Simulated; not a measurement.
`O[SiH](O)[SiH2]F` and `O=C[SiH](O)O` differ in one atom or group.

PBE0-D4/def2-TZVP geometries, multiplicity 1. Each molecule was computed in one conformer, which needn't be the lowest.

| property | `O[SiH](O)[SiH2]F` |
| --- | --- |
| HOMO–LUMO gap (ωB97M-V/def2-TZVPP) / eV | 10.95 |
| HOMO–LUMO gap (B3LYP/def2-TZVPP) / eV | 6.73 |
| HOMO energy (PBE/def2-TZVPP) / eV | -6.70 |
| LUMO energy (PBE/def2-TZVPP) / eV | -1.71 |
| HOMO energy (ωB97M-V/def2-TZVPP) / eV | -10.06 |
| LUMO energy (B3LYP/def2-TZVPP) / eV | -1.06 |

Question: What does the change do to each property? (Estimate.)

Answer: the program gave:
```tsv
property	`O=C[SiH](O)O`	shift
HOMO–LUMO gap (ωB97M-V/def2-TZVPP) / eV	9.93	-1.02
HOMO–LUMO gap (B3LYP/def2-TZVPP) / eV	4.88	-1.85
HOMO energy (PBE/def2-TZVPP) / eV	-5.76	0.94
LUMO energy (PBE/def2-TZVPP) / eV	-3.06	-1.35
HOMO energy (ωB97M-V/def2-TZVPP) / eV	-9.57	0.49
LUMO energy (B3LYP/def2-TZVPP) / eV	-2.18	-1.12
```

With PBE0 the HOMO rises by 0.72 eV and the LUMO falls by 1.06 eV, so the gap narrows by about 1.78 eV. PBE moves the HOMO by 0.94 eV and ωB97M-V by 0.49 eV. The zero-point energy changes by -4.2 kJ/mol with -3 modes.

Positive LUMOs are unbound, so they and the gaps depend on the basis.

B3LYP here is the variant with VWN-RPA as its local correlation; programs differ in this.

Wall-clock times of runs on species here (9 to 10 atoms): PBE0-D4/def2-TZVPP single point (2 runs), 1.8 to 3.1 s each; B97M-V/def2-TZVPP single point (2 runs), 3.5 to 9.5 s each; PBE0-D4/def2-TZVP relaxation (2 runs), 30 to 40 s each; PBE0-D4/def2-TZVP vibrational analysis (2 runs), 66 s to 2.1 min each. They ran on 2 to 4 threads of Arm Neoverse V2 or Intel Xeon 6975P-C. The hosts were shared with other jobs. The program was a development build.
